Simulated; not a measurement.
Vertical ionisation energy (eV) of eight compounds of closed-shell metals: PBE beside PBE0, computed with an electronic-structure code for isolated molecules in the bases named; differences from unrounded values. The eight are the first of their class met in an unordered collection, after screening for sound electronic states; none was chosen by its value. Functionals give these values as differences of separate SCF runs (ΔSCF), EOM-CCSD as a root; each molecule has one DFT geometry for both levels.

| molecule | basis | PBE0 | PBE | difference |
|---|---|---|---|---|
| Ga(H)(Me)(OMe) (C₂H₇GaO), SMILES C[O][GaH][CH3] | def2-SVPD | 9.84 | 9.50 | -0.34 |
| ZnBr2, SMILES [Br][Zn][Br] | def2-SVPD | 10.67 | 10.25 | -0.43 |
| Zn(F)(NMe2) (C2H6FNZn), SMILES C[N](C)[Zn][F] | def2-SVPD | 8.14 | 8.12 | -0.02 |
| Ga(Me)(SH)2 (CH₅GaS₂), SMILES [SH][Ga]([SH])[CH3] | def2-SVPD | 9.38 | 9.06 | -0.32 |
| Al(Cl)(Br)(vinyl) (C2H3AlBrCl), SMILES C=[CH][Al]([Br])[Cl] | def2-SVPD | 10.42 | 10.03 | -0.39 |
| Al(F)(Et)(NH2) (C2H7AlFN), SMILES C[CH2][Al]([NH2])[F] | def2-SVPD | 9.85 | 9.47 | -0.38 |
| Mg(F)(NMe2) (C2H6FMgN), SMILES C[N](C)[Mg][F] | def2-SVPD | 7.74 | 7.75 | 0.01 |
| Al(F)(OMe)(SH) (CH₄AlFOS), SMILES C[O][Al]([F])[SH] | def2-SVPD | 10.03 | 9.60 | -0.43 |

PBE lies below PBE0 in 7 and above it in 1 of the eight; the mean signed difference is -0.29 and the largest -0.43 eV.
